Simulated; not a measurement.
All-electron atom: Cf II in [Rn] 5f10 7s1.

Calculated with a radial shooting solver on a logarithmic mesh with Libxc functionals: scalar-relativistic Kohn-Sham, BLYP, spin-polarised, spherical densities, point nucleus; open shells are filled with parallel spins first (spin-orbit coupling, left out, can overturn this in heavy ions).

Energy parts (eV):
total: -896532.70
kinetic: 1089058.15
electron-nucleus: -2300990.76
Hartree: 329864.35
exchange-correlation: -14464.44

Orbitals (lengths in bohr, moments of r in powers of bohr):
orbital  occ.  eigenvalue (eV)       <r^4>      <r>      <r^2>   <1/r>
1s up       1        -135853.4   1.378e-07  0.01236  0.0002169   139.0
1s down     1        -135853.4   1.378e-07  0.01236  0.0002169   139.0
2s up       1        -26039.74  0.00001827  0.05189   0.003215   32.76
2s down     1        -26039.72  0.00001827  0.05189   0.003215   32.76
2p up       3        -21074.73  0.00001794  0.04935   0.002991   26.21
2p down     3        -21074.70  0.00001794  0.04935   0.002991   26.21
3s up       1        -6709.139   0.0006435   0.1341    0.02063   11.98
3s down     1        -6708.630   0.0006434   0.1341    0.02063   11.98
3p up       3        -5352.832   0.0008122   0.1401    0.02278   10.16
3p down     3        -5352.292   0.0008122   0.1400    0.02278   10.17
3d up       5        -4298.857   0.0006330   0.1278    0.01908   9.355
3d down     5        -4298.430   0.0006329   0.1278    0.01908   9.355
4s up       1        -1774.839     0.01259   0.2886    0.09395   5.244
4s down     1        -1774.505     0.01259   0.2886    0.09396   5.243
4p up       3        -1333.561     0.01818   0.3140     0.1119   4.520
4p down     3        -1333.283     0.01817   0.3140     0.1119   4.520
4d up       5        -932.3878     0.02242   0.3247     0.1212   4.080
4d down     5        -932.0775     0.02240   0.3247     0.1212   4.079
4f up       7        -521.5425     0.02339   0.3157     0.1159   3.741
4f down     7        -521.0513     0.02334   0.3156     0.1158   3.741
5s up       1        -409.5569      0.2098   0.5889     0.3876   2.412
5s down     1        -407.9984      0.2087   0.5881     0.3866   2.416
5p up       3        -269.3649      0.3555   0.6675     0.5000   2.053
5p down     3        -267.3646      0.3536   0.6665     0.4985   2.057
5d up       5        -133.7524      0.6954   0.7737     0.6798   1.720
5d down     5        -131.4151      0.6938   0.7727     0.6783   1.723
6s up       1         -63.6541       5.136    1.298      1.884   1.022
6s down     1         -61.5802       5.269    1.305      1.906   1.015
6p up       3         -31.2346       14.54    1.651      3.080  0.7832
6p down     3         -29.7143       15.20    1.667      3.143  0.7740
5f up       7         -11.3975       7.428    1.185      1.754   1.141
7s up       1          -9.7133       291.9    3.531      13.98  0.3521
5f down     3          -9.1738       9.136    1.215      1.874   1.124
7s down     0          -9.0167       319.3    3.599      14.55  0.3457

The highest occupied level is 5f down at -9.174 eV. Summed over all electrons, <r^2> = 68.99 bohr^2, which gives a Langevin (diamagnetic) susceptibility term of -54.6 x 10^-6 cm^3/mol. Spin moment in Bohr magnetons: 5. The density falls to 0.001 e/bohr^3 at r = 4.41 bohr.

Run time: the calculation behind this took 0.5 s (wall time) on one thread (processor not recorded).
